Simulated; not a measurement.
Calculated with an electronic-structure code (gas phase, PBE0-D4/def2-TZVP geometries, no zero-point term in ΔE). CBS: MP2 limit from def2 TZ/QZ plus the TZ coupled-cluster correction, frozen cores. Functionals use def2-TZVPP. Elements past krypton have def2 core potentials. For Ge, Sn outer-core shells are correlated without core-valence functions, which leaves a few kJ/mol of doubt a bond. Scalar relativity is left out up to krypton. Each species was taken in one conformer, which may not be the lowest.

`C[O][Ge]([OH])([SiH3])[Cl]` + `[CH3][SnH2][SiH3]` → `C[CH2][SnH2][SiH3]` + `[OH][Ge]([OH])([SiH3])[Cl]`  (formal exchange of groups at a C–O bond)

| level | ΔE (eV) |
| --- | --- |
| r2SCAN-D4 | -0.43 |
| PBE0-D4 | -0.46 |
| ωB97X-V | -0.42 |
| MP2/def2-TZVPP | -0.50 |
| SCS-MP2/def2-TZVPP | -0.46 |
| HF/def2-QZVPP | -0.35 |
| SCS-MP2/def2-QZVPP | -0.48 |
| CCSD/CBS(def2) | -0.48 |

(1) What does CCSD(T)/CBS give? (An estimate is asked.)

Largest T1 diagnostic among the species: 0.012.

## Answers

(1) The program gave: -0.48 eV. The listed levels differ from it by 0.05, 0.02, 0.06, -0.02, 0.02, 0.13, 0.00, 0.00 eV.

In def2-TZVPP, CCSD(T) changes the Hartree–Fock value by −0.10 eV (the triples alone add −0.00 eV) and MP2 changes it by −0.15 eV.

CCSD(T)/CBS has its own doubt, a few kJ/mol and more with outer-core shells, so smaller differences from it don't rank the levels.

Wall-clock times of runs on species here (10 to 14 atoms): PBE0-D4/def2-TZVPP single point (4 runs), 1.7 to 10 s each on 2 to 4 threads, plus one NVIDIA H100 GPU for 2 of the runs; PBE0-D4/def2-TZVP vibrational analysis (2 runs), 2 to 3.6 min each on 4 threads. They ran on AMD EPYC 7R13 or Arm Neoverse V1 (where recorded). Some hosts and some GPUs were shared with other jobs. The program was a development build.
